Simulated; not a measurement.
All-electron atom: the rhodium ion Rh+ in [Kr] 4d8. Method: Dirac Kohn-Sham, PBE, spin-unpolarised, spherical densities, point nucleus; open shells are shared between the two j in proportion to 2j + 1; speed of light set to 205.554 atomic units (1.5 times the physical value, a model run); computed with a radial shooting solver on a logarithmic mesh with Libxc functionals.

Spin-orbit splittings of the eigenvalues, e(l+1/2) - e(l-1/2), with zeta = 2 splitting/(2l+1) and mean radii in bohr:

| shell | occ. | splitting (eV) | zeta (eV) | <r> j=l-1/2 | <r> j=l+1/2 |
|---|---|---|---|---|---|
| 2p | 6 | 61.94 | 41.29 | 0.1235 | 0.1256 |
| 3p | 6 | 10.61 | 7.075 | 0.3903 | 0.3949 |
| 3d | 10 | 2.186 | 0.8744 | 0.3692 | 0.3708 |
| 4p | 6 | 1.654 | 1.103 | 1.081 | 1.094 |
| 4d | 8 | 0.1804 | 0.07215 | 1.531 | 1.540 |

Timing: the calculation behind this took 0.13 s of wall time on one thread (processor not recorded).
